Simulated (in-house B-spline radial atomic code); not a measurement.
The outermost shell (largest non-relativistic mean radius) with and without relativity; Dirac values are averaged over j. Computed with an all-electron radial atomic-structure program (B-spline basis): non-relativistic Hartree-Fock and Dirac-Hartree-Fock, averages of the configuration (point nuclei without relativity, finite nuclei with it).

```json
{"ion": "Ni", "configuration": "[Ar] 3d8 4s2", "outermost shell": "4s", "radius non-relativistic (bohr)": "3.0551", "radius Dirac (bohr)": "3.0121", "radius change (%)": "-1.4085", "level non-relativistic (eV)": "-7.531", "level Dirac (eV)": "-7.6608"}
{"ion": "Rb", "configuration": "[Kr] 5s1", "outermost shell": "5s", "radius non-relativistic (bohr)": "5.6319", "radius Dirac (bohr)": "5.545", "radius change (%)": "-1.5427", "level non-relativistic (eV)": "-3.752", "level Dirac (eV)": "-3.8108"}
{"ion": "Pm", "configuration": "[Xe] 4f5 6s2", "outermost shell": "6s", "radius non-relativistic (bohr)": "4.9342", "radius Dirac (bohr)": "4.7052", "radius change (%)": "-4.6427", "level non-relativistic (eV)": "-4.568", "level Dirac (eV)": "-4.8026"}
{"ion": "Md", "configuration": "[Rn] 5f13 7s2", "outermost shell": "7s", "radius non-relativistic (bohr)": "4.8978", "radius Dirac (bohr)": "4.0807", "radius change (%)": "-16.684", "level non-relativistic (eV)": "-4.607", "level Dirac (eV)": "-5.6223"}
```

Time and hardware: 8 timed runs behind this took 0.06 to 2.2 s of wall time each (median 0.76 s), on one thread (processor not recorded).
